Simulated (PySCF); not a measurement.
Gas-phase reaction: C2HF3 + F2 = C2HF5

Energies from PySCF (xtb for GFN2), thermal terms from the rigid-rotor harmonic-oscillator model, ideal gas at 1 bar. † marks an energy on the PBE0/def2-TZVP geometry and frequencies; other levels use their own. CCSD(T) freezes the core. 6-31G* has spherical d functions here. All species are closed-shell singlets. B3LYP is the form with VWN-RPA correlation. CCSD(T) isn't extrapolated to the basis-set limit.

```csv
level,"ΔH°(298 K), kJ"
B3LYP/6-31G*,(withheld)
B3LYP/def2-TZVP†,-590
BLYP/def2-TZVP†,-546
CCSD(T)/def2-SVP†,(withheld)
GFN2-xTB,-463
HF/6-31G*,(withheld)
HF/def2-TZVP†,(withheld)
M06-2X/def2-TZVP†,-643
PBE0/def2-SVP†,-649
PBE0/def2-TZVP,-620
```

Q: Complete the blanks.

A: 
- B3LYP/6-31G*, ΔH°(298 K), kJ: -612
- CCSD(T)/def2-SVP†, ΔH°(298 K), kJ: -632
- HF/6-31G*, ΔH°(298 K), kJ: -692
- HF/def2-TZVP†, ΔH°(298 K), kJ: -675
